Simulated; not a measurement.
Two structures of CH₇AlN₂, closed shell, reached by relaxing down either side of one saddle point (PBE0-D4/def2-TZVP). Energies are electronic, without zero-point energy. Basis: def2-TZVPP and def2-QZVPP; cores frozen in the correlated methods. Extrapolation: Hartree–Fock as exp(−7.88 √X), correlation as X^−2.97. First:

```
11
angstrom
Al 0.1301 -0.1022 -0.1441
N 1.4671 0.7776 -0.9077
N -0.1412 -1.7924 -0.6068
H 0.3954 -2.3174 -1.2772
C -1.0169 0.7743 1.1657
H 2.0996 0.4109 -1.5993
H 1.6989 1.7359 -0.7052
H -0.8730 -2.3690 -0.2262
H -1.6656 1.5172 0.6913
H -0.4311 1.3023 1.9238
H -1.6636 0.0627 1.6858
```

Second:

```xyz
11
angstrom
Al -0.2934 -0.4870 0.1013
N 1.2715 0.2249 -0.9657
N -0.0410 -2.0347 -0.5369
H 1.3761 -0.7427 -1.3213
C -1.1234 0.9242 1.1683
H 1.1060 0.8637 -1.7344
H 2.1158 0.5142 -0.4863
H -0.5340 -2.9012 -0.3832
H -1.4948 1.7384 0.5381
H -0.4137 1.3613 1.8778
H -1.9693 0.5388 1.7424
```

Which bonds change from the first to the second?

CH₇AlN₂ ([CH3][Al]([NH2])[NH2]) → CH₄AlN ([CH3][Al][NH]) + NH₃ (still joined by a long Al–N bond); bonds formed: N2–H4; bonds broken: N3–H4; bonds weakened to dative contacts: Al1–N2.

Give the saddle point's structure and its height above each. (Judge from chemistry; the value comes from the calculation.)

By the calculation: 57.88 kcal/mol above the first and 4.70 kcal/mol above the second (CCSD(T) at an estimated basis limit (MP2 extrapolated from triple and quadruple zeta, plus CCSD(T) − MP2 in triple zeta)).
Al1  (-0.240, -0.321, 0.100)
N2  (1.309, 0.188, -0.987)
N3  (0.036, -1.864, -0.571)
H4  (1.086, -0.965, -1.146)
C5  (-1.180, 0.962, 1.221)
H6  (1.214, 0.744, -1.827)
H7  (2.212, 0.378, -0.574)
H8  (-0.325, -2.801, -0.556)
H9  (-1.650, 1.743, 0.616)
H10  (-0.497, 1.458, 1.916)
H11  (-1.964, 0.478, 1.808)
(Å)

T1 diagnostic: at most 0.018.

Labels in which every atom is bracketed show which atoms are joined, not bond orders.

For scale, one of the runs: CCSD(T)/def2-TZVPP, 233 basis functions, launched by `dft run in.yaml --threads 4 --pin off --events-out ev --progress --plain --max-ram 9574MiB`. Time: 88 s of wall clock on 4 CPU threads of an Intel Xeon; the host was shared. Peak host memory: 4.1 GiB.
